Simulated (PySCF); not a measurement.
Lowest empty level (eV) of eight silicon and germanium compounds: PBE beside ωB97X, computed with PySCF for isolated molecules in the bases named; differences from unrounded values. The eight are the first of their class met in an unordered collection, after screening for sound electronic states; none was chosen by its value. Each molecule has one DFT geometry for both levels.

```
molecule                                                 basis  ωB97X
---------------------------------------------------  ---------  -----
C3H9NSi2, SMILES CC1=N[C@@H]([SiH3])[SiH2]1          def2-TZVP   1.48
C2H8N2Si2, SMILES CN[Si@H]1C=N[SiH2]1                def2-TZVP   1.20
C₂H₇ClOSi₂, SMILES [Si@H](Cl)(O)C([SiH3])=C          def2-TZVP   0.90
CH₄F₂OSi, SMILES CO[SiH](F)F                         def2-TZVP   3.20
Si(CCH)(Cl)2(H) (C2H2Cl2Si), SMILES C#C[SiH](Cl)Cl   def2-TZVP   1.18
Si(H)(F)(Cl)(Et) (C2H6ClFSi), SMILES [SiH](F)(CC)Cl  def2-TZVP   2.65
C₃H₆F₂Si, SMILES F[SiH2]C1(F)CC1                     def2-TZVP   1.98
C₂H₁₂N₂Si₂, SMILES N(C[SiH2]C)[SiH2]N                def2-TZVP   2.58
```

**Question.** Estimate the PBE values and say how PBE differs from ωB97X over the set. (The exact figures need the calculation; the answer reports its results.)

**Answer.** 
```tsv
molecule	PBE	difference
C3H9NSi2, SMILES CC1=N[C@@H]([SiH3])[SiH2]1	-1.83	-3.31
C2H8N2Si2, SMILES CN[Si@H]1C=N[SiH2]1	-2.14	-3.34
C₂H₇ClOSi₂, SMILES [Si@H](Cl)(O)C([SiH3])=C	-2.24	-3.14
CH₄F₂OSi, SMILES CO[SiH](F)F	0.21	-2.99
Si(CCH)(Cl)2(H) (C2H2Cl2Si), SMILES C#C[SiH](Cl)Cl	-1.90	-3.08
Si(H)(F)(Cl)(Et) (C2H6ClFSi), SMILES [SiH](F)(CC)Cl	-0.34	-2.99
C₃H₆F₂Si, SMILES F[SiH2]C1(F)CC1	-1.07	-3.05
C₂H₁₂N₂Si₂, SMILES N(C[SiH2]C)[SiH2]N	-0.16	-2.74
```
PBE lies below ωB97X in 8 and above it in 0 of the eight; the mean signed difference is -3.08 and the largest -3.34 eV.
